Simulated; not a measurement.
Consider the formal exchange of groups at a Ge–C bond: `[CH3][GeH2][CH2]Cl` + `CCCI` → `C[CH2][GeH2][CH3]` + `ClCCI`.

Program: an electronic-structure code. Geometries: PBE0-D4/def2-TZVP. ΔE: electronic, gas phase. CCSD(T)/CBS adds triple-zeta CCSD(T) − MP2 to the extrapolated MP2 energy (def2 sets, frozen cores). Functionals use def2-TZVPP. B3LYP here is the variant with VWN-RPA as its local correlation; programs differ in this. Elements past krypton have def2 core potentials. For Ge, I outer-core shells are correlated without core-valence functions, which leaves a few kJ/mol of doubt a bond. Scalar relativity is left out up to krypton. One conformer a species, not always the lowest.

Is it downhill or uphill in electronic energy at CCSD(T)/CBS, and by how much? (Estimate.)

The program gave: Nearly level: ΔE = -1.8 kJ/mol.

What do these levels give: PBE-D4, r2SCAN-D4, ωB97X-V, B2PLYP, B3LYP, HF/def2-TZVPP? (An estimate is asked.)

The calculation gave: PBE-D4 -2.4, r2SCAN-D4 -2.2, ωB97X-V -0.6, B2PLYP -2.9, B3LYP -3.4, HF/def2-TZVPP -2.6 kJ/mol.

Largest T1 diagnostic among the species: 0.010.

Wall-clock times of runs on species here (8 to 14 atoms): PBE-D4/def2-TZVPP single point (4 runs), 1.9 to 3.8 s each on 2 to 4 threads; PBE0-D4/def2-TZVP vibrational analysis, 2.5 min on 4 threads. They ran on various AMD EPYC and Arm Neoverse processors (where recorded). Some hosts were shared, and the program was a development build.
